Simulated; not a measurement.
`CCCCCCCCCCCC` + ethanol → `CCCCCCCCO` + `CCCCCC`  (formal exchange of groups at a C–C bond)

Computed with an electronic-structure code on PBE0-D4/def2-TZVP structures; ΔE is electronic, products minus reactants. CBS: MP2 limit from def2 TZ/QZ plus the TZ coupled-cluster correction, frozen cores. DFT in def2-TZVPP. Each species was taken in one conformer, which may not be the lowest.

`CCCCCCCCCCCC`:

Cartesian coordinates in Å:
```
C -3.175 -2.876 -0.485
C -2.079 -2.294 0.391
C -2.123 -0.778 0.469
C -1.004 -0.180 1.304
C -1.086 1.333 1.418
C 0.041 1.967 2.223
C 1.455 1.787 1.677
C 1.705 2.403 0.298
C 1.439 1.496 -0.902
C 2.431 0.350 -1.035
C 2.205 -0.526 -2.261
C 0.915 -1.329 -2.217
H -4.166 -2.600 -0.112
H -3.095 -2.507 -1.511
H -3.127 -3.967 -0.520
H -2.154 -2.709 1.403
H -1.100 -2.606 0.009
H -2.077 -0.362 -0.546
H -3.092 -0.463 0.877
H -0.042 -0.473 0.868
H -1.022 -0.619 2.310
H -2.041 1.598 1.888
H -1.123 1.775 0.415
H -0.157 3.042 2.316
H 0.010 1.566 3.243
H 2.140 2.249 2.395
H 1.722 0.726 1.667
H 1.099 3.312 0.204
H 2.748 2.735 0.239
H 0.421 1.102 -0.857
H 1.488 2.101 -1.815
H 2.400 -0.281 -0.139
H 3.444 0.768 -1.074
H 3.049 -1.214 -2.365
H 2.215 0.104 -3.159
H 0.818 -1.972 -3.095
H 0.887 -1.972 -1.332
H 0.033 -0.686 -2.185
```

`CCO`:

Z-matrix (Å, degrees):
```
C
C 1 1.513
H 1 1.092 2 110.6
H 1 1.093 2 110.8 3 120.4
H 1 1.095 2 111.1 3 -120.1
O 2 1.413 1 112.9 3 56.8
H 2 1.099 1 110.2 3 -178.8
H 2 1.093 1 110.3 3 -60.9
H 6 0.961 2 108.2 1 58.8
```

`CCCCCCCCO`:

Z-matrix (Å, degrees):
```
C
C 1 1.520
H 1 1.092 2 111.2
H 1 1.092 2 111.9 3 120.1
H 1 1.094 2 111.0 3 -119.8
C 2 1.523 1 114.1 3 176.6
H 2 1.095 1 109.0 3 54.8
H 2 1.097 1 109.5 3 -60.8
C 6 1.521 2 114.5 1 65.0
H 6 1.096 2 109.0 1 -173.0
H 6 1.098 2 109.2 1 -57.7
C 9 1.521 6 112.8 2 177.3
H 9 1.094 6 109.6 2 -60.1
H 9 1.098 6 109.2 2 55.8
C 12 1.522 9 114.5 6 -176.5
H 12 1.096 9 108.6 6 -54.7
H 12 1.098 9 109.2 6 60.4
C 15 1.520 12 114.3 9 -66.6
H 15 1.096 12 109.1 9 171.9
H 15 1.095 12 109.6 9 56.3
C 18 1.517 15 113.3 12 -179.9
H 18 1.097 15 109.8 12 -58.6
H 18 1.097 15 110.5 12 57.9
O 21 1.414 18 113.3 15 -61.9
H 21 1.099 18 109.9 15 173.7
H 21 1.094 18 110.0 15 55.9
H 24 0.961 21 108.1 18 -61.3
```

`CCCCCC`:

```xyz
20

C     0.083   -2.140    1.112
C    -0.855   -1.311    0.251
C    -0.965    0.147    0.682
C     0.346    0.929    0.659
C     1.057    0.960   -0.688
C     0.237    1.584   -1.805
H     1.115   -1.787    1.045
H     0.076   -3.189    0.809
H    -0.210   -2.097    2.166
H    -1.855   -1.756    0.276
H    -0.533   -1.365   -0.795
H    -1.373    0.185    1.698
H    -1.701    0.650    0.046
H     1.028    0.519    1.411
H     0.140    1.959    0.974
H     1.351   -0.056   -0.976
H     1.993    1.517   -0.574
H     0.811    1.647   -2.732
H    -0.666    1.006   -2.018
H    -0.078    2.598   -1.541
```

| level | ΔE (kcal/mol) |
| --- | --- |
| r2SCAN-D4 | -0.2 |
| PBE0-D4 | -0.1 |
| ωB97X-V | 0.0 |
| B2PLYP | -1.4 |
| r2SCAN | -1.2 |
| HF/CBS(def2) | -3.0 |
| MP2/CBS(def2) | 0.1 |
| CCSD/CBS(def2) | -0.5 |

(1) What does CCSD(T)/CBS give? (Estimate.)

Largest T1 diagnostic among the species: 0.009.

Results:

(1) The calculation gave: 0.0 kcal/mol. The listed levels differ from it by -0.2, -0.1, 0.0, -1.4, -1.2, -3.0, 0.1, -0.5 kcal/mol.

In def2-TZVPP, CCSD(T) changes the Hartree–Fock value by +3.1 kcal/mol (the triples alone add +0.5 kcal/mol) and MP2 changes it by +3.2 kcal/mol. The D4 term adds +2.4 kcal/mol with B3LYP and +1.8 kcal/mol with PBE0; it sums over pairs of atoms, weighted by their polarisabilities, and B3LYP, whose exchange is more repulsive, gets the larger term.

B3LYP here is the variant with VWN-RPA as its local correlation; programs differ in this.

CCSD(T)/CBS has its own doubt, a few kJ/mol and more with outer-core shells, so smaller differences from it don't rank the levels.

Wall times of runs on species here (9 to 38 atoms): PBE0-D4/def2-TZVPP single point (4 runs), 2.2 to 12 s each on 2 to 11 threads, plus one NVIDIA H100 GPU for 3 of the runs; r2SCAN-D4/def2-TZVPP single point (4 runs), 3.2 to 12 s each on 2 to 11 threads, plus one NVIDIA H100 GPU for 3 of the runs; wB97X-V/def2-TZVPP single point (4 runs), 4.8 to 7 s each on 2 to 11 threads, plus one NVIDIA H100 GPU for 3 of the runs; PBE0-D4/def2-TZVP relaxation (4 runs), 14 to 35 s each on 2 to 11 threads, plus one NVIDIA H100 GPU for 3 of the runs; PBE0-D4/def2-TZVP vibrational analysis, 63 s on 2 threads; CCSD(T)/def2-TZVPP single point (4 runs), 13 s to 6.1 min each on 2 to 11 threads, plus one NVIDIA H100 GPU for 3 of the runs. The processor was AMD EPYC 7R13 (where recorded). Some hosts and some GPUs were shared with other jobs. The program was a development build.
